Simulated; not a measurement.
Coupled-cluster diagnostics for the cluster Zn₃O₃.

Geometry of the singlet (r2SCAN-D4/def2-SVP):

```xyz
6

Zn    1.991    2.770   -1.593
Zn   -1.355   -1.344    1.287
Zn    0.754    0.110   -0.488
O     1.266    1.153   -1.810
O    -2.952   -1.655    1.859
O     0.296   -1.033    0.745
```

Correlated methods freeze 30 core orbitals. Another isomer (singlet) lies 3.91 eV lower at PBE0-D4/def2-TZVP; other spin states weren't run for this one.

Q: Estimate the CCSD(T) correlation energy, the shares of MP2 and (T), T1 and the reference's ⟨S²⟩ for: charge 0, singlet, own geometry in def2-SVP; and the rough time on 4 threads of Arm Neoverse V2 on a shared host.

A: 
| state | basis | correlation (eV) | MP2 share (%) | (T) share (%) | T1 | ⟨S²⟩ (pure) | wall time | remarks |
| --- | --- | --- | --- | --- | --- | --- | --- | --- |
| charge 0, singlet, own geometry | def2-SVP | -45.142 | 103.8 | 8.4 | 0.054 | 0.00 (0.00) | 92 s | flagged by the program, large T1, restricted SCF unstable |
Customary marks for T1 are 0.02 (closed shells), 0.045 (open shells) and about 0.05 (3d metals). T1 exceeds 0.02 in 1 of 1 rows and 0.045 in 1; the higher it lies, the less the single-reference result can be trusted.
